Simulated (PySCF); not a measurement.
Precursor series Hf F-OCH3. Gas-phase values, no solvent. One relaxed conformer stands for each flexible species; it need not be the lowest.

Level of theory: PBE-D3(BJ)/def2-TZVP // r2SCAN-D4/def2-SVP (PySCF). 

```csv
species,LUMO (eV),HOMO–LUMO gap (eV),coordination number,mean distance from the central atom to its bonded neighbours (Å)
0 of 4 F replaced by OCH3,-1.65,8.45,4,1.908
1 of 4 F replaced by OCH3 ([Hf(F)3(OCH3)]),-1.24,6.27,?,1.917
2 of 4 F replaced by OCH3,?,?,?,1.925
3 of 4 F replaced by OCH3 ([Hf(F)(OCH3)3]),-0.71,5.61,4,1.934
```

**Question.** Complete the blanks.

**Answer.** 
- 1 of 4 F replaced by OCH3 ([Hf(F)3(OCH3)]), coordination number: 4
- 2 of 4 F replaced by OCH3, LUMO (eV): -0.94
- 2 of 4 F replaced by OCH3, HOMO–LUMO gap (eV): 5.90
- 2 of 4 F replaced by OCH3, coordination number: 4
